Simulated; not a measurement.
Gas-phase electronic energies from the program, PBE0-D4/def2-TZVP geometries. CBS: MP2 limit from def2 TZ/QZ plus the TZ coupled-cluster correction, frozen cores. Functionals use def2-TZVPP. B3LYP here is the variant with VWN-RPA as its local correlation; programs differ in this. Each species was taken in one conformer, which may not be the lowest.

`O[SiH2][SiH](F)S` + `C[SiH2]CF` → `FC[SiH](F)S` + `C[SiH2][SiH2]O`  (redistribution)

`O[SiH2][SiH](F)S`:

Z-matrix (Å, degrees):
```
Si
Si 1 2.348
O 1 1.651 2 108.0
H 1 1.482 2 112.3 3 -117.3
H 1 1.491 2 108.5 3 122.1
S 2 2.136 1 103.9 3 -54.6
F 2 1.604 1 111.7 3 -175.1
H 2 1.484 1 115.5 3 63.0
H 3 0.960 1 116.8 2 45.3
H 6 1.343 2 95.9 1 150.5
```

`C[SiH2]CF`:

Z-matrix (Å, degrees):
```
C
Si 1 1.866
H 1 1.092 2 111.1
H 1 1.093 2 111.0 3 -120.4
H 1 1.092 2 110.1 3 119.9
C 2 1.896 1 110.5 3 -177.3
H 2 1.488 1 110.8 3 -56.7
H 2 1.491 1 111.4 3 64.3
F 6 1.395 2 110.1 1 56.9
H 6 1.096 2 111.3 1 -62.7
H 6 1.095 2 111.7 1 177.0
```

`FC[SiH](F)S`:

```xyz
9

F    -1.510   -0.999    0.334
C    -0.157   -1.118    0.030
Si    0.575    0.571   -0.380
F     0.122    0.953   -1.863
S    -0.078    1.990    1.040
H    -0.057   -1.810   -0.813
H     0.352   -1.557    0.895
H     2.055    0.538   -0.360
H    -1.301    1.433    1.117
```

`C[SiH2][SiH2]O`:

Z-matrix (Å, degrees):
```
C
Si 1 1.877
H 1 1.092 2 110.6
H 1 1.092 2 110.6 3 -119.6
H 1 1.092 2 111.0 3 120.2
Si 2 2.347 1 112.0 3 62.0
H 2 1.492 1 110.5 3 -59.5
H 2 1.494 1 109.8 3 -177.5
O 6 1.658 2 112.0 1 61.2
H 6 1.494 2 109.6 1 -175.1
H 6 1.486 2 110.9 1 -55.7
H 9 0.958 6 117.0 2 61.5
```

```csv
level,ΔE (kJ/mol)
r2SCAN-D4,-7.3
B3LYP-D4,-4.8
ωB97X-V,-6.6
PBE,-6.2
B3LYP,-5.2
HF/def2-TZVPP,-5.3
MP2/CBS(def2),-5.9
CCSD/CBS(def2),-6.0
```

Q: What does CCSD(T)/CBS give? (Estimate.)

A: Computed: -6.2 kJ/mol. The listed levels differ from it by -1.1, 1.4, -0.4, 0.0, 1.0, 0.9, 0.3, 0.2 kJ/mol.

Largest T1 diagnostic among the species: 0.012.

CCSD(T)/CBS has its own doubt, a few kJ/mol and more with outer-core shells, so smaller differences from it don't rank the levels.

Wall times of runs on species here (9 to 12 atoms): PBE0-D4/def2-TZVPP single point (4 runs), 2.2 to 3.9 s each; B3LYP-D4/def2-TZVPP single point (4 runs), 3.3 to 6.5 s each; r2SCAN-D4/def2-TZVPP single point (4 runs), 3.6 to 7 s each; PBE0-D4/def2-TZVP relaxation (4 runs), 24 to 51 s each; PBE0-D4/def2-TZVP vibrational analysis (3 runs), 1.9 to 3.1 min each; CCSD(T)/def2-TZVPP single point (4 runs), 99 s to 8.8 min each. They ran on 2 to 4 threads of Arm Neoverse V1 or Arm Neoverse V2 (where recorded). Some hosts were shared, so the times are rough. The program was a development build.
